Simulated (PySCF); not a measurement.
# Computed structure and properties of [WO(CN)4]−

System: [WO(CN)4]− (doublet); start: released along the symmetry-breaking force (Cs). Method: PySCF 2.14.0, UKS r2SCAN, W def2-SVP with ECP60, O def2-SVP, C def2-SVP, N def2-SVP; non-relativistic Hamiltonian with scalar-relativistic core potentials where named; density fitting; no spin-orbit coupling.

Input of the relaxation:

```python
mol = gto.M(atom='''
W     -0.02231     0.00000     0.24740
O      0.06219     0.00000     1.98834
C      0.02109    -0.00000    -2.01523
N      0.02808    -0.00000    -3.18929
C      2.04889    -0.00001    -0.03351
N      3.26569    -0.00001    -0.15135
C     -0.96188     1.82492    -0.08615
N     -1.59852     2.78505    -0.13861
C     -0.96190    -1.82492    -0.08615
N     -1.59854    -2.78504    -0.13861''',
    basis={'W': 'def2-SVP', 'O': 'def2-SVP', 'C': 'def2-SVP', 'N': 'def2-SVP'},
    ecp={'W': 'def2-SVP'},
    charge=-1, spin=1)
mf = dft.UKS(mol, xc='R2SCAN')
mf.grids.atom_grid = (50, 194)
mf = mf.density_fit()  # fitting sets: W def2-universal-JKFIT, O def2-universal-JKFIT, C def2-universal-JKFIT, N def2-universal-JKFIT
mf.conv_tol = 1e-08; mf.max_cycle = 55
mf.kernel(dm0)  # dm0: converged density of the start geometry
# quasi-Newton relaxation in Cartesian coordinates to a largest gradient under 0.00045 Eh/bohr
```

Run from Python with OMP_NUM_THREADS=4; the lines above give its settings. Where DIIS fails, smearing, a level shift and second-order steps follow.
It took 8.8 min on 4 threads of Intel(R) Xeon(R) 6975P-C (Granite Rapids) (shared host), from the converged density of the start.

Course of the relaxation:

```csv
step,energy above end (eV),largest force component within the symmetry (eV/Å)
0,1.7485,4.543
1,1.6741,4.969
2,1.5301,0.715
3,1.5054,0.564
4,1.4789,0.299
5,1.4706,0.145
6,1.4665,0.138
7,1.4621,0.242
46,0.0003,0.056
47,0.0003,0.056
48,0.0002,0.058
49,0.0001,0.012
50,0.0000,0.024
51,0.0000,0.020
```
(The steps between are left out.)

Relaxed geometry (C4v):

```xyz
10

W    -0.2864    0.0001    0.0724
O    -1.2688    0.0011    1.4549
C    -1.5081    0.0002   -1.6678
N    -2.2098    0.0006   -2.6064
C     1.7473   -0.0007    0.6807
N     2.8581   -0.0014    1.0538
C     0.1305    2.0016   -0.5029
N     0.3443    3.1167   -0.7933
C     0.1293   -2.0020   -0.5016
N     0.3463   -3.1161   -0.7931
```

| contact | Å |
| --- | --- |
| W1–O2 (O) | 1.696 |
| W1–C3 (CN) | 2.126 |
| W1–C5 (CN) | 2.123 |
| W1–C7 (CN) | 2.124 |
| W1–C9 (CN) | 2.124 |

On the finer grid (75, 302):

* HOMO: -2.99 eV
* LUMO: -1.45 eV
* Dipole about the centre of mass: 2.99 D
* Spin squared: 0.763
* Set of Mulliken populations of W1 outside the core potential: s 2.54, p 6.31, d 3.95, f 0.12
* D3(BJ) dispersion energy (not in the energies): -0.114 eV

```csv
atom,Mulliken (e),Löwdin (e),spin (e)
W1,1.09,0.02,0.92
O2,-0.28,-0.07,-0.07
C3,-0.28,-0.15,-0.09
N4,-0.17,-0.09,0.13
C5,-0.28,-0.15,-0.09
N6,-0.17,-0.09,0.13
C7,-0.28,-0.15,-0.09
N8,-0.17,-0.09,0.13
C9,-0.28,-0.15,-0.09
N10,-0.17,-0.09,0.13
```

No frequency check is given for this geometry.

Rigid scan of O along the line from its metal:

| distance to O2 (Å) | energy (eV) |
| --- | --- |
| 1.40 | 4.492 |
| 1.50 | 1.650 |
| 1.60 | 0.344 |
| 1.70 | 0.000 |
| 1.80 | 0.238 |
| 1.90 | 0.815 |
| 2.00 | 1.569 |
| 2.15 | 2.824 |

Taking off one CN (charge -1, singlet; the rest: doublet) in vacuum, both parts rigid, costs 5.64 eV; the small basis without counterpoise inflates it.

Rigid scan of CN along the line from its metal:

| distance to C3 (Å) | energy (eV) |
| --- | --- |
| 1.83 | 0.985 |
| 1.93 | 0.379 |
| 2.03 | 0.084 |
| 2.13 | 0.000 |
| 2.23 | 0.059 |
| 2.33 | 0.209 |
| 2.53 | 0.658 |
| 2.83 | 1.431 |
| 3.23 | 2.333 |
| 3.73 | 3.109 |

One start shape was tried, so this needn't be the lowest isomer.

Open shells may have lower solutions than the one found.
